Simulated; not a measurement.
`C=C[SiH2]N[SiH](Cl)Cl` + `[SiH3]Cl` → `C=C[SiH2][SiH2]Cl` + `N[SiH](Cl)Cl`  (formal exchange of groups at the Si–N bond)

Isolated molecules relaxed with PBE0-D4/def2-TZVP; ΔE leaves out vibrations. CCSD(T)/CBS adds triple-zeta CCSD(T) − MP2 to the extrapolated MP2 energy (def2 sets, frozen cores). This one scheme is used for every species. DFT in def2-TZVPP. B3LYP here is the variant with VWN-RPA as its local correlation; programs differ in this. One conformer a species, not always the lowest.

| level | ΔE (kcal/mol) |
| --- | --- |
| PBE | 8.3 |
| B3LYP | 12.1 |
| HF/def2-TZVPP | 16.4 |
| HF/CBS(def2) | 16.7 |

(1) What does CCSD(T)/CBS give? (Best estimate.)

Largest T1 diagnostic among the species: 0.011.

## Answers

(1) The program gave: +15.0 kcal/mol. The listed levels differ from it by -6.7, -2.9, 1.4, 1.7 kcal/mol.

From PBE to PBE0 (25 % exact exchange), in def2-TZVPP and without D4, ΔE moves by +1.8 kcal/mol. The D4 term adds +2.5 kcal/mol with B3LYP and +1.5 kcal/mol with PBE0; it sums over pairs of atoms, weighted by their polarisabilities, and B3LYP, whose exchange is more repulsive, gets the larger term.

CCSD(T)/CBS has its own doubt, a few kJ/mol and more with outer-core shells, so smaller differences from it don't rank the levels.

Wall times of runs on species here (5 to 14 atoms): PBE0-D4/def2-TZVPP single point (4 runs), 1.1 to 5.5 s each on 2 to 4 threads, plus one NVIDIA H100 GPU for one of the runs; PBE0-D4/def2-TZVP vibrational analysis (3 runs), 13 s to 3.5 min each on 2 to 4 threads. They ran on AMD EPYC 7R13 or Arm Neoverse V1 (where recorded). Some hosts and some GPUs were shared with other jobs. The program was a development build.
